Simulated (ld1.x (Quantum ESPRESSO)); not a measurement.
# Building the PAW potential for Cm (LDA (PZ), scalar-relativistic).

- Element: Cm
- Generator: ld1.x (Quantum ESPRESSO) 7.5
- Type: PAW
- Functional: LDA (PZ)
- Relativity: scalar-relativistic
- Frozen core: [Xe] 4f14 5d10
- Valence charge: 18
- Reference configuration: 5f7 6s2 6p6 6d1 7s1.75 7p0 (charge +0.25)
- Partial waves: 6s (bound): rcut 1.95, rcutus 2.35 bohr; 7s (bound): rcut 1.95, rcutus 2.35 bohr; 6p (bound): rcut 2.20, rcutus 2.60 bohr; 7p (bound, empty): rcut 2.20, rcutus 2.60 bohr; 6d (bound): rcut 3.95, rcutus 4.25 bohr; 6d channel at 1.8 Ry: rcut 3.95, rcutus 4.25 bohr; 5f (bound): rcut 1.10, rcutus 1.40 bohr; 5f channel at -0.05 Ry: rcut 1.10, rcutus 1.40 bohr
- Local potential: all-electron potential smoothed inside 1.30 bohr (lloc = -2)
- Core correction: Bessel-smoothed model core inside 0.75 bohr
- Augmentation charge: PSQ, radius 0.80 bohr

All-electron outer shells of the reference configuration (LDA (PZ), scalar-relativistic, ld1.x):

```
shell  level (eV)  outermost node (bohr)  outermost maximum (bohr)
   5p     -248.93                   0.38                      0.65
   5d     -122.54                   0.40                      0.73
   6s      -57.79                   0.71                      1.23
   6p      -27.61                   0.82                      1.49
   5f       -8.43                   0.40                      0.91
   7s       -6.01                   1.60                      3.19
   6d       -3.56                   0.98                      2.25
   7p       -2.22                   2.05                      4.59
```

Task: Does the generator finish with these settings?

Result: Yes, a potential is produced and its reference levels are reproduced.

Task: What does a ghost test show?

Result: Ghost state, extra bound levels that the all-electron valence spectrum of the same l lacks: s at -47.6 eV (p not tested). A true bound ghost makes a file unfit for plane-wave use.

Task: Is the overlap operator S = 1 + Σ q|β⟩⟨β| positive definite (Bessel basis up to 400 Ry)?

Result: No: its lowest eigenvalue is -0.094, in the p channel, so the generalised eigenproblem breaks down once the basis is large enough.

Its largest configuration-test error is -2.7 meV (5f7 6s2 6p6 6d1 7s1 7p0). Test run stopped at test 3 of 9 (negative rho).

Its overlap operator is not positive definite in a basis up to 400 Ry (lowest eigenvalue p -0.09), so the file is unfit for use: the generalised eigenproblem breaks down once the basis is large enough, and its test numbers describe a broken file.

Timing: the calculation behind this took 2.3 s of wall time on one thread (processor not recorded).
